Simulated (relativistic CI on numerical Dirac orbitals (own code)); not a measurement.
## Calculated levels, Pu90+

Computed by Dirac-Coulomb-Breit CI, KLI orbitals optimised for each configuration, QED by a radiative potential, unscaled Slater integrals (own radial code, finite nucleus).

Configurations in the expansion (outside the closed core 1s2): 2s2, 2s 2p, 2p2, 2p 3s, 2p 3p, 2s 3s, 2s 3p, 2s 3d, 2s 4s, 2s 4p, 2s 4d, 2s 4f, 3s2, 3s 3p, 3p2. Levels of other configurations are missing.

| No. | Configuration | Term | J | E (eV) | % | Next component (%) | Landé g |
| --- | --- | --- | --- | --- | --- | --- | --- |
| 1 | 2s2 | 1S | 0 | 0.0 | 99 | 1 2p2 3P |  |
| 2 | 2s 2p | 3P° | 0 | 272.1 | 100 |  |  |
| 3 | 2s 2p | 3P° | 1 | 312.9 | 68 | 32 1P° | 1.252 |
| 4 | 2p2 | 3P | 0 | 743.1 | 67 | 32 1S |  |
| 5 | 2s 2p | 3P° | 2 | 4859.1 | 100 |  | 1.432 |
| 6 | 2s 2p | 1P° | 1 | 4985.9 | 68 | 32 3P° | 1.105 |
| 7 | 2p2 | 3P | 1 | 5265.4 | 100 |  | 1.447 |
| 8 | 2p2 | 1D | 2 | 5281.2 | 66 | 34 3P | 1.101 |
| 9 | 2p2 | 3P | 2 | 9876.7 | 66 | 34 1D | 1.270 |
| 10 | 2p2 | 1S | 0 | 9971.9 | 67 | 33 3P |  |
| 11 | 2s 3s | 3S | 1 | 19597.9 | 100 |  | 1.937 |
| 12 | 2s 3s | 1S | 0 | 19652.0 | 99 |  |  |
| 13 | 2s 3p | 3P° | 1 | 19716.9 | 66 | 33 1P° | 1.270 |
| 14 | 2s 3p | 3P° | 0 | 19720.0 | 100 |  |  |
| 15 | 2p 3s | 3P° | 0 | 19924.5 | 100 |  |  |
| 16 | 2p 3s | 3P° | 1 | 19927.8 | 66 | 33 1P° | 1.271 |
| 17 | 2p 3p | 3D | 1 | 19993.1 | 74 | 22 1P | 0.602 |
| 18 | 2p 3p | 3P | 0 | 20080.1 | 67 | 33 1S |  |
| 19 | 2s 3p | 3P° | 2 | 21080.5 | 100 |  | 1.458 |
| 20 | 2s 3p | 1P° | 1 | 21090.4 | 67 | 33 3P° | 1.154 |
| 21 | 2s 3d | 3D | 1 | 21122.5 | 100 |  | 0.489 |
| 22 | 2s 3d | 3D | 2 | 21127.3 | 64 | 36 1D | 1.064 |
| 23 | 2p 3p | 3D | 2 | 21388.3 | 49 | 32 1D | 1.121 |
| 24 | 2p 3p | 3P | 1 | 21391.8 | 49 | 30 3S | 1.487 |
| 25 | 2s 3d | 3D | 3 | 21453.8 | 100 |  | 1.298 |
| 26 | 2s 3d | 1D | 2 | 21478.5 | 61 | 35 3D | 1.049 |
| 27 | 2p 3s | 3P° | 2 | 24560.2 | 100 |  | 1.445 |
| 28 | 2p 3s | 1P° | 1 | 24573.8 | 67 | 33 3P° | 1.098 |
| 29 | 2p 3p | 3D | 2 | 24663.4 | 49 | 33 1D | 1.113 |
| 30 | 2p 3p | 3P | 1 | 24663.6 | 51 | 29 3S | 1.429 |
| 31 | 2p 3p | 3D | 3 | 26005.0 | 100 |  | 1.289 |
| 32 | 2p 3p | 1P | 1 | 26006.5 | 55 | 37 3S | 1.295 |
| 33 | 2p 3p | 3P | 2 | 26050.0 | 66 | 34 1D | 1.287 |
| 34 | 2p 3p | 1S | 0 | 26086.4 | 65 | 32 3P |  |
| 35 | 2s 4s | 3S | 1 | 26217.2 | 100 |  | 1.945 |
| 36 | 2s 4s | 1S | 0 | 26240.4 | 97 | 2 2p 3p 1S |  |
| 37 | 2s 4p | 3P° | 1 | 26263.1 | 67 | 33 1P° | 1.279 |
| 38 | 2s 4p | 3P° | 0 | 26263.8 | 100 |  |  |
| 39 | 2s 4p | 3P° | 2 | 26829.5 | 100 |  | 1.467 |
| 40 | 2s 4p | 1P° | 1 | 26832.8 | 67 | 33 3P° | 1.169 |
| 41 | 2s 4d | 3D | 1 | 26846.0 | 100 |  | 0.502 |
| 42 | 2s 4d | 3D | 2 | 26848.0 | 63 | 37 1D | 1.072 |
| 43 | 2s 4d | 3D | 3 | 26987.6 | 100 |  | 1.307 |
| 44 | 2s 4d | 1D | 2 | 26995.5 | 63 | 37 3D | 1.059 |
| 45 | 2s 4f | 3F° | 3 | 26997.7 | 58 | 42 1F° | 1.021 |

Energies count from the lowest computed level; ° marks odd parity.

The mean weight of the leading LS term, summed over parents, in these 45 levels is 78 %, and that of the leading jj configuration (from the same eigenvectors) 100 %, so the LS labels are nominal.

At this charge energies of transitions that change n are usually good to better than 1 %, and those within a shell (Δn = 0) to a few per cent.

LS names give the leading component of a level, which can be under half, so a name can repeat, a term be missing and a line seem to break the LS rules.

Timing: the calculation behind this took 0.85 s on one thread (processor not recorded).
